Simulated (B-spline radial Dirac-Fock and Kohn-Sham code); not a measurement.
Binding energies of At⁴⁷⁺

System: the At⁴⁷⁺ ion, 1s2 2s2 2p6 3s2 3p6 3d10 4s2 4p6 4d2; nuclear rms radius 5.5391 fm (A = 210).

Model: Dirac-Fock (average of configuration) total-energy differences with a finite nucleus, the Breit interaction including its frequency dependence, and self-energy and vacuum-polarisation corrections. Program: an atomic code on a B-spline grid. No correlation. Energies are counted from the vacuum level.

All terms are in eV, carry their sign (relaxation lowers the binding energy) and add up to the binding energy; ⟨r⟩ is the mean radius of the orbital in the initial state.

| subshell | −ε (Koopmans) | relaxation | Gaunt | retardation | self-energy | vacuum polarisation | binding energy | ⟨r⟩ (bohr) |
| --- | --- | --- | --- | --- | --- | --- | --- | --- |
| K | 98743.0 | -63.77 | -406.79 | 39.07 | -249.52 | 55.87 | 98117.8 | 0.015 |
| L1 | 19983.1 | -25.94 | -48.59 | 3.76 | -38.79 | 8.26 | 19881.8 | 0.064 |
| L2 | 19279.3 | -30.87 | -80.91 | 8.11 | -2.02 | 0.69 | 19174.3 | 0.052 |
| L3 | 16673.2 | -26.48 | -53.61 | 12.02 | -3.35 | -0.27 | 16601.5 | 0.061 |
| M1 | 6649.2 | -6.43 | -10.30 | 0.84 | -9.31 | 1.95 | 6626.0 | 0.163 |
| M2 | 6338.3 | -7.32 | -16.84 | 1.51 | -0.70 | 0.18 | 6315.1 | 0.154 |
| M3 | 5725.9 | -6.07 | -11.01 | 2.57 | -0.90 | -0.08 | 5710.4 | 0.169 |
| M4 | 5233.0 | -8.07 | -7.78 | 0.75 | 0.63 | -0.09 | 5218.4 | 0.147 |
| M5 | 5104.7 | -7.54 | -5.59 | 0.82 | 0.30 | -0.09 | 5092.6 | 0.152 |
| N1 | 3056.5 | -0.92 | -3.33 | 0.34 | -2.96 | 0.62 | 3050.3 | 0.331 |
| N2 | 2910.2 | -1.03 | -5.27 | 0.53 | -0.21 | 0.06 | 2904.3 | 0.327 |
| N3 | 2714.6 | -0.85 | -3.47 | 0.90 | -0.29 | -0.03 | 2710.8 | 0.351 |
| N4,5 | 2486.1 | -0.93 | -1.89 | 0.34 | 0.13 | -0.03 | 2483.7 | 0.344 |

For the deepest level, K (1s), the Breit terms make up -0.375 % of the binding energy, QED -0.197 % and orbital relaxation -0.065 %.

Going to the tabulated ground configuration of the next ion removes an electron from N4,5 (4d), computed at 2483.7 eV. NIST lists 2510 ± 4 eV as the ionisation energy of this species (theoretical), +26.27 eV from the computed value. Where a p, d or f shell is open in either ion the computed value averages over both j values and all terms, while the table refers to the lowest levels; that difference holds spin-orbit splitting (largest in heavy or highly charged ions), term energies where several electrons share open shells, and correlation, and it can reach 10 % or more.
